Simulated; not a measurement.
`C#[C][Zr]([F])([Cl])[Cl]` and `[F][Zr]([Cl])([Cl])[Br]` differ in one atom or group.

PBE0-D4/def2-TZVP geometries, multiplicity 1.

Elements past krypton have def2 core potentials. Scalar relativity is left out up to krypton. Spin–orbit coupling is left out; it splits and shifts lone-pair levels of the heavy atoms by tenths of an eV.

| property | `C#[C][Zr]([F])([Cl])[Cl]` |
| --- | --- |
| HOMO–LUMO gap (ωB97M-V/def2-TZVPP) / eV | 10.30 |
| size of the dipole moment (ωB97M-V/def2-TZVPP) / D | 1.52 |
| HOMO–LUMO gap (PBE/def2-TZVPP) / eV | 4.11 |
| LUMO energy (PBE0/def2-TZVPP) / eV | -2.69 |
| HOMO energy (ωB97M-V/def2-TZVPP) / eV | -10.96 |
| HOMO–LUMO gap (PBE0/def2-TZVPP) / eV | 6.07 |

Give the same properties after the change, and the shifts. (Estimate.)

Computed: 
| property | `[F][Zr]([Cl])([Cl])[Br]` | shift |
| --- | --- | --- |
| HOMO–LUMO gap (ωB97M-V/def2-TZVPP) / eV | 10.92 | 0.62 |
| size of the dipole moment (ωB97M-V/def2-TZVPP) / D | 0.02 | -1.50 |
| HOMO–LUMO gap (PBE/def2-TZVPP) / eV | 4.65 | 0.54 |
| LUMO energy (PBE0/def2-TZVPP) / eV | -2.53 | 0.16 |
| HOMO energy (ωB97M-V/def2-TZVPP) / eV | -11.37 | -0.41 |
| HOMO–LUMO gap (PBE0/def2-TZVPP) / eV | 6.69 | 0.62 |

With PBE0 the HOMO falls by 0.46 eV and the LUMO rises by 0.16 eV, so the gap widens by about 0.62 eV. PBE moves the HOMO by -0.37 eV and ωB97M-V by -0.41 eV. The zero-point energy changes by -45.2 kJ/mol with -6 modes.

Wall times of runs on species here (5 to 7 atoms): PBE0-D4/def2-TZVPP single point (2 runs), 2.6 to 4.4 s each; B97M-V/def2-TZVPP single point (2 runs), 4.6 to 12 s each; PBE0-D4/def2-TZVP relaxation (2 runs), 18 to 38 s each; PBE0-D4/def2-TZVP vibrational analysis (2 runs), 45 s to 2.3 min each. They ran on 4 threads of Arm Neoverse V1 or Intel Xeon Platinum 8581C. The hosts were shared, so the times are rough. The program was a development build.
